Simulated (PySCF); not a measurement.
# Simulated characterisation data

[PySCF 2.14: geometry: GFN2-xTB; couplings computed with B3LYP/pcJ-1 (spin–dipole term left out of most H,H and C,H couplings); shielding tensors at PBE0/pcSseg-1 (GIAO); fast rotation and ring inversion assumed for equivalent nuclei; one conformer; non-relativistic; in vacuum]

Chemical shifts δ = σref − σ; ¹H (31.72 ppm) and ¹³C (186.93 ppm) against TMS, all at this level. Multiplet labels drop J under 1 Hz and among equivalent protons, and merge close values. Unscaled 3J(H,H) run several per cent high. Where no couplings were computed, multiplicities follow the n + 1 count of equivalent neighbours, and m marks all less simple cases (inequivalent or close neighbours, rings, F or P nearby). Shifts are as computed. Against solution values, carbons near 30 ppm lie about +3 ppm off and those near 130 ppm about +5 ppm. Of 1211 compounds with measured shifts, 218 miss one by over three times the rms of a fit or turn the order of signals round; such compounds aren't used in these exercises.

Compound 1 (C$_{6}$H$_{8}$O). ¹H NMR (400 MHz, computed): δ 5.90 (m, 2H), 5.31 (m, 2H), 4.77 (m, 4H). ¹³C{¹H} NMR (computed): δ 154.2, 108.4, 78.2. Structure: `InChI=1S/C6H8O/c1-5-3-7-4-6(5)2/h1-4H2`.

Compound 2 (C$_{6}$H$_{8}$O). ¹H NMR (400 MHz, computed): δ 6.32 (d, 1H), 5.99 (m, 1H), 5.28 (m, 1H), 5.17 (m, 1H), 4.81 (m, 1H), 4.67 (m, 1H), 4.20 (m, 1H), 3.74 (m, 1H). ¹³C{¹H} NMR (computed): δ 155.0, 151.6, 119.3, 107.0, 77.1, 54.1. Structure: `C=C[C@@H]1C=COC1`.

Wall times with 15 atoms in the input: PBE0/pcSseg-1 NMR shielding (2 runs), 17 to 33 s each; B3LYP/pcJ-1 indirect spin-spin coupling, 88 s. They ran on one thread of Arm Neoverse N1 or Arm Neoverse V1. The times give a sense of scale, and aren't a controlled comparison. The hosts were shared with other jobs, which can slow a run.
